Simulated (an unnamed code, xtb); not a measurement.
## C2H2Al2F: 9 structures ranked

9 gas-phase structures of C2H2Al2F, found in a search over its isomers (lower ones may exist). Each was relaxed with GFN2-xTB; where two conformers were screened, the lower at r2SCAN-D4/def2-SVP//GFN2-xTB is listed:

A. `[F][Al]1[CH]=[CH][Al]1`, a doublet
B. `[F][Al]1[C]=[CH][AlH]1`, a doublet
C. `C#[C][Al][AlH][F]`, a doublet
D. a doublet given by its coordinates
E. `C=[C]1[Al][Al]1[F]`, a doublet
F. `[F][Al][C]#[C][AlH2]`, a doublet
G. `[F][AlH][C]#[C][AlH]`, a doublet
H. a doublet given by its coordinates
I. `C#[C][AlH][Al][F]`, a doublet

D (Å):

```xyz
7

C    -0.8199    2.3791   -0.0264
C    -0.6676    1.2535    0.5131
Al   -0.1034   -0.6122    0.1396
Al   -0.2011    1.4998   -1.6829
F     0.0529   -2.0480    0.9505
H     1.2661    1.6550   -2.1553
H    -1.2204    1.0527   -2.7603
```

Close contacts (Å): C1–C2 1.26, C1–Al4 1.97, C2–Al3 1.98, C2–Al4 2.26, Al3–Al4 2.79, Al3–F5 1.66, Al4–H6 1.55, Al4–H7 1.55.

H (Å):

```xyz
7

C     0.5462   -0.3432   -0.6534
C     0.2323   -0.1112   -1.8526
Al   -0.4841    1.4582    0.4928
Al   -0.8718    1.5295   -2.0452
F    -0.2060    1.3322    2.1372
H     1.0815   -1.0360   -0.0375
H    -1.4418    2.1093   -3.4225
```

Close contacts (Å): C1–C2 1.26, C1–Al3 2.37, C2–Al4 1.99, Al3–Al4 2.57, Al3–F5 1.67, C1–H6 1.07, Al4–H7 1.60.

Q: Which do you expect lowest at r2SCAN-D4/def2-SVP//GFN2-xTB, and how would the others follow?

A: Calculated order at r2SCAN-D4/def2-SVP//GFN2-xTB: A (0.0), G (12.9), F (15.9), E (15.9), B (25.3), D (35.7), I (35.9), H (36.8), C (47.0) kcal/mol. Less than 1 kcal/mol parts F and E; D and I; I and H, so the order within those pairs means little.

Energies above the lowest of each column, in kcal/mol; the last columns are at r2SCAN-D4/def2-SVP geometries and were run for some of them only (a dash: not run or not comparable):

```csv
structure,GFN2-xTB,HF/STO-3G,r2SCAN-D4/def2-SVP//GFN2-xTB,r2SCAN-D4/def2-SVP,CCSD(T)/def2-SVP
A,13.4,14.3,0.0,0.0,0.0
G,5.8,0.0,12.9,12.0,6.9
F,0.0,0.8,15.9,14.4,–
E,21.5,45.2,15.9,12.7,15.8
B,16.5,36.5,25.3,–,–
D,12.0,41.8,35.7,–,–
I,6.8,52.6,35.9,–,–
H,14.5,62.3,36.8,–,–
C,11.7,69.8,47.0,–,–
```

CCSD(T)/def2-SVP puts A lowest of those it was run on; GFN2-xTB picks F, HF/STO-3G picks G. Some further structures that were screened fall inside this span and aren't listed. Flexible structures stand in one conformer each, not always the lowest. Frequencies (r2SCAN-D4/def2-SVP) were run for A, E, G alone. Open shells are spin-unrestricted, some with notable spin contamination.

Over these structures GFN2-xTB departs from r2SCAN-D4/def2-SVP//GFN2-xTB by 12.9 kcal/mol on average once a common shift is removed. The r2SCAN-D4/def2-SVP//GFN2-xTB energy: about 3.3 s on a shared host (unnamed code, xtb 6.7.1).

Hardware for the timed runs behind this: 2 threads of Intel Xeon at 2.7 GHz. The machines were shared, and the unnamed code was a development build.
